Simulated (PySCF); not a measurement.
PySCF input file for Si(H)(F)2(OH) (F2H2OSi), SMILES F[SiH](O)F, r2SCAN/def2-TZVPD. Coordinates come from a PBE0-D3(BJ)/def2-SVP optimisation. One conformer was computed; it need not be the lowest.

```python
import numpy as np
from pyscf import gto, scf, dft, lo
from pyscf.data import radii
from pyscf.prop.polarizability import rks as pol

mol = gto.M(
    atom='''
    Si   -0.00574841    0.34314731    0.00000000
    O     1.55705188   -0.12375532   -0.00000000
    F    -0.78242784   -0.25343404    1.27809744
    F    -0.78242784   -0.25343404   -1.27809745
    H    -0.06550405    1.80890470    0.00000001
    H     1.77326785   -1.06111172   -0.00000000
    ''',
    basis='def2-TZVPD',
    charge=0,
    spin=0,
    symmetry=True,
    max_memory=1600,
    verbose=4,
)
mf = dft.RKS(mol, xc='r2scan').density_fit(auxbasis='def2-universal-jkfit')
mf.grids.level = 4
mf.conv_tol = 1e-10
mf.max_cycle = 100
mf.kernel()
mf.analyze()

# [left out here: the lines that compute and print the populations, bond orders and multipoles]
```

Log of the run:

```
PySCF version 2.14.0

[INPUT] verbose = 4
[INPUT] num. atoms = 6
[INPUT] num. electrons = 42
[INPUT] charge = 0
[INPUT] spin (= nelec alpha-beta = 2S) = 0
[INPUT] symmetry True subgroup None
[INPUT] Mole.unit = angstrom
[INPUT] Symbol           X                Y                Z      unit          X                Y                Z       unit  Magmom
[INPUT]  1 Si    -0.005748410000   0.343147310000   0.000000000000 AA   -0.010862920552   0.648454436281   0.000000000000 Bohr   0.0
[INPUT]  2 O      1.557051880000  -0.123755320000   0.000000000000 AA    2.942401614939  -0.233863661258   0.000000000000 Bohr   0.0
[INPUT]  3 F     -0.782427840000  -0.253434040000   1.278097440000 AA   -1.478574329835  -0.478920926242   2.415254122108 Bohr   0.0
[INPUT]  4 F     -0.782427840000  -0.253434040000  -1.278097450000 AA   -1.478574329835  -0.478920926242  -2.415254141005 Bohr   0.0
[INPUT]  5 H     -0.065504050000   1.808904700000   0.000000010000 AA   -0.123784714550   3.418334468439   0.000000018897 Bohr   0.0
[INPUT]  6 H      1.773267850000  -1.061111720000   0.000000000000 AA    3.350990581996  -2.005210538366   0.000000000000 Bohr   0.0

nuclear repulsion = 186.000062153026
point group symmetry = Cs
symmetry origin: [-8.99869639e-10  1.79973918e-09 -3.59947829e-09]
symmetry axis x: [1.00000000e+00 1.57865680e-09 1.67684461e-08]
symmetry axis y: [ 1.57865677e-09 -1.00000000e+00  1.85240738e-09]
symmetry axis z: [ 1.67684462e-08 -1.85240749e-09 -1.00000000e+00]
num. orbitals of irrep A' = 110
num. orbitals of irrep A" = 71
number of shells = 67
number of NR pGTOs = 256
number of NR cGTOs = 181
basis = def2-TZVPD
ecp = {}


[settings echo left out]
init E= -566.008739524706
HOMO (A') = -0.400799542647945  LUMO (A') = -0.0359200342683549  gap/eV = 9.92888
cycle= 1 E= -565.621637377117  delta_E= 0.387  |g|= 1.05  |ddm|= 2.02
HOMO (A") = -0.175308024626261  LUMO (A') = 0.0158186997830521  gap/eV = 5.20082
cycle= 2 E= -565.221554292107  delta_E=  0.4  |g|= 1.86  |ddm|= 1.45
[...]
MO #120 (A" #46), energy= 2.59666612250236 occ= 0
MO #121 (A' #75), energy= 2.65409100243107 occ= 0
MO #122 (A' #76), energy= 2.71900507303162 occ= 0
MO #123 (A' #77), energy= 2.78207216975192 occ= 0
MO #124 (A" #47), energy= 2.86664515932494 occ= 0
MO #125 (A' #78), energy= 2.91446358514148 occ= 0
MO #126 (A" #48), energy= 2.91580415090739 occ= 0
MO #127 (A' #79), energy= 3.0524700983904 occ= 0
MO #128 (A' #80), energy= 3.13407890182774 occ= 0
MO #129 (A' #81), energy= 3.44634705784824 occ= 0
MO #130 (A" #49), energy= 3.46094860455756 occ= 0
MO #131 (A' #82), energy= 3.49790530993568 occ= 0
MO #132 (A" #50), energy= 3.50902094012411 occ= 0
MO #133 (A' #83), energy= 3.64445453149963 occ= 0
MO #134 (A' #84), energy= 3.87642425949305 occ= 0
MO #135 (A" #51), energy= 3.94243046916813 occ= 0
MO #136 (A' #85), energy= 3.9847996408889 occ= 0
MO #137 (A' #86), energy= 4.25783118658091 occ= 0
MO #138 (A" #52), energy= 4.44315128074772 occ= 0
MO #139 (A" #53), energy= 5.22252467093481 occ= 0
MO #140 (A' #87), energy= 5.2453278592366 occ= 0
MO #141 (A' #88), energy= 5.31251484640236 occ= 0
MO #142 (A" #54), energy= 5.35570551074753 occ= 0
MO #143 (A" #55), energy= 5.51475760602104 occ= 0
MO #144 (A' #89), energy= 5.55741737079325 occ= 0
MO #145 (A' #90), energy= 6.29006868194679 occ= 0
MO #146 (A' #91), energy= 6.34734513434238 occ= 0
MO #147 (A" #56), energy= 6.42380610254414 occ= 0
MO #148 (A" #57), energy= 6.54440276924561 occ= 0
MO #149 (A' #92), energy= 6.58656424143783 occ= 0
MO #150 (A" #58), energy= 6.66006648181397 occ= 0
MO #151 (A' #93), energy= 6.69029146093827 occ= 0
MO #152 (A' #94), energy= 6.92659089678461 occ= 0
MO #153 (A" #59), energy= 6.94735304696198 occ= 0
MO #154 (A" #60), energy= 6.95499214016129 occ= 0
MO #155 (A' #95), energy= 6.95615282162089 occ= 0
MO #156 (A" #61), energy= 6.95851171317263 occ= 0
MO #157 (A' #96), energy= 6.96153491305234 occ= 0
MO #158 (A' #97), energy= 6.98194297309288 occ= 0
MO #159 (A" #62), energy= 7.00670531993301 occ= 0
MO #160 (A' #98), energy= 7.02239811830072 occ= 0
MO #161 (A" #63), energy= 7.07989736642853 occ= 0
MO #162 (A' #99), energy= 7.08536814748106 occ= 0
MO #163 (A' #100), energy= 7.09952640726692 occ= 0
MO #164 (A" #64), energy= 7.10400463120364 occ= 0
MO #165 (A' #101), energy= 7.2152766651042 occ= 0
MO #166 (A' #102), energy= 7.38773959764559 occ= 0
MO #167 (A" #65), energy= 7.41082887982004 occ= 0
MO #168 (A" #66), energy= 8.529385903764 occ= 0
MO #169 (A" #67), energy= 8.54463660747703 occ= 0
MO #170 (A' #103), energy= 8.54687535575855 occ= 0
MO #171 (A' #104), energy= 8.57524466226023 occ= 0
MO #172 (A" #68), energy= 8.66980133443574 occ= 0
MO #173 (A" #69), energy= 8.6999120871182 occ= 0
MO #174 (A' #105), energy= 8.71003410122488 occ= 0
MO #175 (A' #106), energy= 8.7830446839354 occ= 0
MO #176 (A' #107), energy= 8.84611215854009 occ= 0
MO #177 (A" #70), energy= 9.00615916358554 occ= 0
MO #178 (A' #108), energy= 12.1141494906599 occ= 0
MO #179 (A' #109), energy= 43.8460542312163 occ= 0
MO #180 (A' #110), energy= 57.1626648843596 occ= 0
MO #181 (A" #71), energy= 57.3737357643341 occ= 0
 ** Mulliken pop on meta-lowdin orthogonal AOs  **
 ** Mulliken pop  **
pop of  0 Si 1s           1.99998
pop of  0 Si 2s           1.99973
pop of  0 Si 3s           0.80097
pop of  0 Si 4s           0.00683
pop of  0 Si 5s           0.00115
pop of  0 Si 6s           0.00050
pop of  0 Si 2px          1.99991
pop of  0 Si 2py          1.99991
pop of  0 Si 2pz          1.99991
pop of  0 Si 3px          0.43323
pop of  0 Si 3py          0.68393
pop of  0 Si 3pz          0.41710
pop of  0 Si 4px          0.00866
pop of  0 Si 4py          0.01276
pop of  0 Si 4pz          0.00888
pop of  0 Si 5px          0.00347
pop of  0 Si 5py          0.00116
pop of  0 Si 5pz          0.00311
pop of  0 Si 6px          0.00021
pop of  0 Si 6py          0.00008
pop of  0 Si 6pz          0.00015
pop of  0 Si 3dxy         0.00924
pop of  0 Si 3dyz         0.00983
pop of  0 Si 3dz^2        0.01278
pop of  0 Si 3dxz         0.01446
pop of  0 Si 3dx2-y2      0.01362
pop of  0 Si 4dxy         0.00300
pop of  0 Si 4dyz         0.00219
pop of  0 Si 4dz^2        0.00422
pop of  0 Si 4dxz         0.00371
pop of  0 Si 4dx2-y2      0.00432
pop of  0 Si 5dxy         0.00070
pop of  0 Si 5dyz         0.00079
pop of  0 Si 5dz^2        0.00143
pop of  0 Si 5dxz         0.00210
pop of  0 Si 5dx2-y2      0.00169
pop of  0 Si 4f-3         0.00072
pop of  0 Si 4f-2         0.00031
pop of  0 Si 4f-1         0.00053
pop of  0 Si 4f+0         0.00219
pop of  0 Si 4f+1         0.00087
pop of  0 Si 4f+2         0.00172
pop of  0 Si 4f+3         0.00093
pop of  1 O 1s            1.99995
pop of  1 O 2s            1.63106
pop of  1 O 3s            0.00229
pop of  1 O 4s            0.00145
pop of  1 O 5s            0.00045
pop of  1 O 6s            0.00014
pop of  1 O 2px           1.69648
pop of  1 O 2py           1.51054
pop of  1 O 2pz           1.86848
pop of  1 O 3px           0.00278
pop of  1 O 3py           0.00414
pop of  1 O 3pz           0.00334
pop of  1 O 4px           0.00173
pop of  1 O 4py           0.00139
pop of  1 O 4pz           0.00146
pop of  1 O 5px           0.00091
pop of  1 O 5py           0.00048
pop of  1 O 5pz           0.00080
pop of  1 O 3dxy          0.00234
pop of  1 O 3dyz          0.00066
pop of  1 O 3dz^2         0.00304
pop of  1 O 3dxz          0.00236
pop of  1 O 3dx2-y2       0.00490
pop of  1 O 4dxy          0.00077
pop of  1 O 4dyz          0.00022
pop of  1 O 4dz^2         0.00073
pop of  1 O 4dxz          0.00061
pop of  1 O 4dx2-y2       0.00049
pop of  1 O 5dxy          0.00039
pop of  1 O 5dyz          0.00016
pop of  1 O 5dz^2         0.00049
pop of  1 O 5dxz          0.00034
pop of  1 O 5dx2-y2       0.00059
pop of  1 O 4f-3          0.00030
pop of  1 O 4f-2          0.00008
pop of  1 O 4f-1          0.00028
pop of  1 O 4f+0          0.00019
pop of  1 O 4f+1          0.00019
pop of  1 O 4f+2          0.00001
pop of  1 O 4f+3          0.00028
pop of  2 F 1s            1.99996
pop of  2 F 2s            1.84913
pop of  2 F 3s            0.00259
pop of  2 F 4s            0.00086
pop of  2 F 5s            0.00056
pop of  2 F 6s            0.00023
pop of  2 F 2px           1.88875
pop of  2 F 2py           1.90100
pop of  2 F 2pz           1.83598
pop of  2 F 3px           0.00151
pop of  2 F 3py           0.00345
pop of  2 F 3pz           0.00101
pop of  2 F 4px           0.00112
pop of  2 F 4py           0.00113
pop of  2 F 4pz           0.00152
pop of  2 F 5px           0.00068
pop of  2 F 5py           0.00069
pop of  2 F 5pz           0.00052
pop of  2 F 3dxy          0.00113
pop of  2 F 3dyz          0.00238
pop of  2 F 3dz^2         0.00273
pop of  2 F 3dxz          0.00301
pop of  2 F 3dx2-y2       0.00095
pop of  2 F 4dxy          0.00043
pop of  2 F 4dyz          0.00083
pop of  2 F 4dz^2         0.00095
pop of  2 F 4dxz          0.00107
pop of  2 F 4dx2-y2       0.00050
pop of  2 F 5dxy          0.00014
pop of  2 F 5dyz          0.00019
pop of  2 F 5dz^2         0.00027
pop of  2 F 5dxz          0.00046
pop of  2 F 5dx2-y2       0.00037
pop of  2 F 4f-3          0.00001
pop of  2 F 4f-2          0.00006
pop of  2 F 4f-1          0.00006
pop of  2 F 4f+0          0.00005
pop of  2 F 4f+1          0.00008
pop of  2 F 4f+2          0.00004
pop of  2 F 4f+3          0.00001
pop of  3 F 1s            1.99996
pop of  3 F 2s            1.84913
pop of  3 F 3s            0.00259
pop of  3 F 4s            0.00086
pop of  3 F 5s            0.00056
pop of  3 F 6s            0.00023
pop of  3 F 2px           1.88875
pop of  3 F 2py           1.90100
pop of  3 F 2pz           1.83598
pop of  3 F 3px           0.00151
pop of  3 F 3py           0.00345
pop of  3 F 3pz           0.00101
pop of  3 F 4px           0.00112
pop of  3 F 4py           0.00113
pop of  3 F 4pz           0.00152
pop of  3 F 5px           0.00068
pop of  3 F 5py           0.00069
pop of  3 F 5pz           0.00052
pop of  3 F 3dxy          0.00113
pop of  3 F 3dyz          0.00238
pop of  3 F 3dz^2         0.00273
pop of  3 F 3dxz          0.00301
pop of  3 F 3dx2-y2       0.00095
pop of  3 F 4dxy          0.00043
pop of  3 F 4dyz          0.00083
pop of  3 F 4dz^2         0.00095
pop of  3 F 4dxz          0.00107
pop of  3 F 4dx2-y2       0.00050
pop of  3 F 5dxy          0.00014
pop of  3 F 5dyz          0.00019
pop of  3 F 5dz^2         0.00027
pop of  3 F 5dxz          0.00046
pop of  3 F 5dx2-y2       0.00037
pop of  3 F 4f-3          0.00001
pop of  3 F 4f-2          0.00006
pop of  3 F 4f-1          0.00006
pop of  3 F 4f+0          0.00005
pop of  3 F 4f+1          0.00008
pop of  3 F 4f+2          0.00004
pop of  3 F 4f+3          0.00001
pop of  4 H 1s            1.11610
pop of  4 H 2s            0.00502
pop of  4 H 3s            0.00094
pop of  4 H 2px           0.00085
pop of  4 H 2py           0.00506
pop of  4 H 2pz           0.00076
pop of  4 H 3px           0.00102
pop of  4 H 3py           0.00114
pop of  4 H 3pz           0.00079
pop of  5 H 1s            0.61596
pop of  5 H 2s            0.00627
pop of  5 H 3s            0.00561
pop of  5 H 2px           0.00202
pop of  5 H 2py           0.00125
pop of  5 H 2pz           0.00223
pop of  5 H 3px           0.00115
pop of  5 H 3py           0.00035
pop of  5 H 3pz           0.00039
 [note: PySCF takes these on meta-Lowdin orbitals]
 ** Mulliken atomic charges  **
charge of    0Si =      1.52702
charge of    1O =     -0.74729
charge of    2F =     -0.50642
charge of    3F =     -0.50642
charge of    4H =     -0.13166
charge of    5H =      0.36476
Dipole moment(X, Y, Z, Debye):  1.08555, -0.29476,  0.00000
Mulliken charges [ 0.721  -0.4485 -0.281  -0.281  -0.0222  0.3117] spin [0. 0. 0. 0. 0. 0.]
lowdin charges [ 0.3193 -0.132  -0.1353 -0.1353  0.0135  0.0698] spin [0. 0. 0. 0. 0. 0.]
meta_lowdin charges [ 1.527  -0.7473 -0.5064 -0.5064 -0.1317  0.3648] spin [0. 0. 0. 0. 0. 0.]
IAO charges [ 1.6479 -0.797  -0.5337 -0.5337 -0.1691  0.3857] spin [0. 0. 0. 0. 0. 0.]
bond order Si1-O2: Mayer 1.205, Wiberg (Lowdin) 1.702
bond order Si1-F3: Mayer 1.040, Wiberg (Lowdin) 1.752
bond order O2-F3: Mayer 0.011, Wiberg (Lowdin) 0.214
bond order Si1-F4: Mayer 1.040, Wiberg (Lowdin) 1.752
bond order O2-F4: Mayer 0.011, Wiberg (Lowdin) 0.214
bond order F3-F4: Mayer 0.008, Wiberg (Lowdin) 0.210
bond order Si1-H5: Mayer 1.010, Wiberg (Lowdin) 0.752
bond order O2-H5: Mayer 0.003, Wiberg (Lowdin) 0.159
bond order F3-H5: Mayer 0.011, Wiberg (Lowdin) 0.132
bond order F4-H5: Mayer 0.011, Wiberg (Lowdin) 0.132
bond order Si1-H6: Mayer 0.042, Wiberg (Lowdin) 0.167
bond order O2-H6: Mayer 0.880, Wiberg (Lowdin) 1.202
dipole / D [ 1.0856 -0.2948  0.    ] traceless quadrupole (Buckingham) / D A [[-1.1386 -5.4728 -0.    ]
 [-5.4728  5.4194 -0.    ]
 [-0.     -0.     -4.2808]]
ESP charges [ 0.8612 -0.6588 -0.2932 -0.2932 -0.0613  0.4453]
Isotropic polarizability 29.3993069967
Polarizability anisotropy 1.92248162309
 [note: in bohr^3; PySCF takes this from the diagonal elements only. The tensor also has xy = -1.01 in these axes, so the full anisotropy is larger]
```

Self-consistency was reached.

Cost: about 2.2 core-minutes (a rough figure).
